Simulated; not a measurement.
Reading a saddle point

A first-order saddle point of C₂H₆BClO, singlet, PBE0-D4/def2-TZVP, with one imaginary mode of 1454i cm⁻¹:

```xyz
11
angstrom
B -0.4802 0.4040 -0.8667
O 0.7454 0.3595 0.0201
C 1.3042 -0.8855 0.4550
C -1.5577 0.7955 0.0204
H -0.0670 0.9740 0.5636
Cl -0.1960 0.2599 -2.5878
H 2.1824 -0.6714 1.0615
H 1.5922 -1.4498 -0.4325
H 0.5705 -1.4502 1.0330
H -2.4613 1.3093 -0.2837
H -1.6325 0.3548 1.0174
```

Program: an electronic-structure code. Basis: def2-TZVPP and def2-QZVPP. Cores are frozen in the correlated methods. Extrapolation: Hartree–Fock as exp(−7.88 √X), correlation as X^−2.97.

(1) Which contacts change along the imaginary mode, and what lies on either side? (Judge from chemistry; the calculation decides.)

(2) Which side is lower, and how far does the saddle lie above each? (An estimate is asked for; the value comes from the calculation.)

No T1 diagnostic of these runs exceeds 0.013.

Answers

(1) Computed: The step is C₂H₆BClO ([CH3][O][B]([CH3])[Cl]) → CH₂BCl ([CH2][B][Cl]) + CH₄O ([CH3][OH]) (still joined by a long B–O bond), with the molecules in contact on both sides. Shortening one way: O2–H5; lengthening the same way: B1–O2, C4–H5.
```
 pair  one side (Å)  saddle (Å)  other side (Å)
O2–H5          2.66        1.15            0.97
B1–O2          1.34        1.51            1.57
C4–H5          1.09        1.60            2.43
```

(2) The calculation gives: The side with B1–O2, C4–H5 short is lower by 2.903 eV; the saddle lies 3.633 eV above it and 0.730 eV above the other (CCSD(T) at an estimated basis limit (MP2 extrapolated from triple and quadruple zeta, plus CCSD(T) − MP2 in triple zeta); electronic energies).

Labels in which every atom is bracketed show which atoms are joined, not bond orders.

For scale, one of the runs: CCSD(T)/def2-TZVPP, 250 basis functions, launched by `dft run in.yaml --threads 4 --pin off --events-out ev --progress --plain --max-ram 9574MiB`. The run took 4.2 min on 4 CPU threads of an Intel Xeon (shared host), with 5.5 GiB of host memory at its peak.
